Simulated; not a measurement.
The same path of CH6BClS (10 atoms, charge 0, multiplicity 1) was run 3 times with different band settings. Lost on the way: B1–Cl2, S8–H10. Made: Cl2–H10.

Method: RKS PBE/def2-SVP.

Relaxed end points:

```xyz
10
Properties=species:S:1:pos:R:3
B 0.131 0.093 0.220
Cl 0.218 -0.829 1.814
C 1.413 -0.010 -0.722
H 1.456 -1.048 -1.118
H 1.366 0.663 -1.604
H 2.374 0.164 -0.193
H -0.978 0.052 -0.297
S 0.047 2.161 0.787
H 1.102 2.207 1.655
H -0.845 2.024 1.811
```

```xyz
10
Properties=species:S:1:pos:R:3
B 0.105 0.909 -0.366
Cl -0.374 -0.933 2.682
C 1.420 0.157 -0.749
H 1.360 -0.856 -0.289
H 1.474 -0.020 -1.844
H 2.361 0.630 -0.407
H -0.981 0.592 -0.814
S -0.017 2.290 0.788
H 1.304 2.408 1.119
H -0.369 0.299 2.233
```

Common settings: optimiser quadratic models (default); start path through a guess of the saddle point; force threshold 0.03 eV/Å; iteration limit 60; end points relaxed.

| run | movable images | climbing image | spring |
| --- | --- | --- | --- |
| 1 | 7 | yes | 5.0 eV/Å² |
| 2 | 7 | yes | 50.0 eV/Å² |
| 3 | 8 | no | 5.0 eV/Å² |

(1) What does each run give, and how far can it be trusted?

Results:

(1) Run 1: converged after 14 iterations, highest image 0.536 eV above the first end. A vibrational analysis at the climbing image gives one clearly imaginary mode, 442i cm⁻¹: a first-order saddle point.
Run 2: converged after 16 iterations, highest image 0.536 eV above the first end. Another band between the same ends (7 images) ends at a top of the same energy, where a vibrational analysis finds 1 clearly imaginary mode.
Run 3: converged after 13 iterations, highest image 0.495 eV above the first end. No image climbed, so the highest image needn't sit at the top of the path.
The orbitals stay closed-shell, which can raise the energy where a bond breaks towards radicals; this wasn't checked here.

Wall times: PBE/def2-SVP relaxation (2 runs, 10 atoms), 26 to 38 s each; PBE/def2-SVP vibrational analysis, 64 s; PBE/def2-SVP path search (3 runs, 10 atoms), 3 to 3.4 min each. They ran on 2 threads of Intel Xeon Platinum 8259CL (Skylake/Cascade Lake). Launch command: `dft run input.yaml --threads 2 --pin off --max-ram 3072MiB --backend cpu --events-out ev --progress --plain --runs-dir out`. Each time covers all that its run computed. The hosts were shared with other jobs. The program was a development build.
